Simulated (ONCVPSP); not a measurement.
# Varying the ONCV potential for nobelium (No)

Base potential:

| Quantity | Value |
| --- | --- |
| Element | No (Z = 102) |
| Generator | ONCVPSP 4.0.1 |
| Type | optimised norm-conserving Vanderbilt (ONCV) |
| Functional | PBE |
| Relativity | scalar-relativistic |
| Frozen core | [Xe] 4f14 |
| Valence charge | 34 |
| Reference configuration | 5d10 5f14 6s2 6p6 7s1.75 7p0.25 |
| Partial waves | 6s+7s: rc 2.15 bohr, ncon 5, nbas 9, qcut 5.5 1/bohr, 2 projectors; 6p+7p: rc 2.40 bohr, ncon 4, nbas 8, qcut 5.6 1/bohr, 2 projectors; 5d: rc 1.15 bohr, ncon 4, nbas 9, qcut 11.8 1/bohr, 2 projectors, debl 1.7 Ha; 5f: rc 1.45 bohr, ncon 4, nbas 8, qcut 13.5 1/bohr, 2 projectors, debl 2.4 Ha |
| Local potential | polynomial inside 1.15 bohr (lpopt 2, dvloc0 6 Ha) |
| Core correction | polynomial model core, fcfact 0.5 |

In the d channel the program set the typed energies aside and used -5.404, 0.250 Ha.

Cutoffs, loose and tight: the cutoffs (Ha) at which the residual kinetic energy of the hardest occupied pseudo-wave falls to 1 and 0.1 mHa per electron. They do not see the model core or the augmentation charge, which bear on the density cutoff. Test errors are all-electron minus pseudo excitation energies from the reference, over the configurations 5d10 5f14 6s2 6p6 7s2 7p0; 5d10 5f14 6s2 6p6 7s1 7p0; 5d10 5f14 6s2 6p6 7s0 7p0; 5d10 5f14 6s2 6p6 7s0 7p1. A dash means not determined; rows that change the core or the reference have their own tests. The largest error is taken over the tests solved by every variant that gives reliable tests at all: 5d10 5f14 6s2 6p6 7s0 7p1; 5d10 5f14 6s2 6p6 7s1 7p0; 5d10 5f14 6s2 6p6 7s2 7p0.

| change | outcome | cutoff, loose | cutoff, tight | bound ghosts | GHOST(+) flags above zero | largest test error (meV) |
| --- | --- | --- | --- | --- | --- | --- |
| base | generated, projector energies reset by the program | 66 Ha | 74 Ha | none | none | -8.4 |
| d: qcut 7.2 | generated, projector energies reset by the program | 246 Ha | 350 Ha | none | none | -8.4 |
| d: qcut 8 | generated, projector energies reset by the program | 235 Ha | 300 Ha | none | none | -8.4 |
| d: qcut 9.3 | generated, projector energies reset by the program | 198 Ha | 240 Ha | none | none | -8.4 |
| d: qcut 10.5 | generated, projector energies reset by the program | 66 Ha | 202 Ha | none | none | -8.4 |
| d: qcut 11.5 | generated, projector energies reset by the program | 66 Ha | 74 Ha | none | none | -8.4 |
| d: qcut 12.8 | generated, projector energies reset by the program | 66 Ha | 74 Ha | none | none | -8.4 |
| d: qcut 15.3 | generated, projector energies reset by the program | 71 Ha | 82 Ha | none | none | -8.3 |

What comes out with this change to the base: d: qcut 18?

outcome: generated, projector energies reset by the program; cutoff, loose: 68 Ha; cutoff, tight: 77 Ha; bound ghosts: none; GHOST(+) flags above zero: none; largest test error (meV): -8.3.

What comes out with this change to the base: d: qcut 14.2?

outcome: generated, projector energies reset by the program; cutoff, loose: 69 Ha; cutoff, tight: 79 Ha; bound ghosts: none; GHOST(+) flags above zero: none; largest test error (meV): -8.3.

What comes out with this change to the base: d: qcut 16.3?

outcome: generated, projector energies reset by the program; cutoff, loose: 73 Ha; cutoff, tight: 85 Ha; bound ghosts: none; GHOST(+) flags above zero: none; largest test error (meV): -8.4.

Reading the sweep of the qcut of the d channel (base included, trends over the rows without a ghost): The loose cutoff is not monotonic: lowest 66 Ha at 10.5 1/bohr, highest 246 Ha at 7.2 1/bohr.

Run times: 11 timed runs behind this took 6.1 to 8.1 s of wall time each (median 7 s), on one thread (processor not recorded).
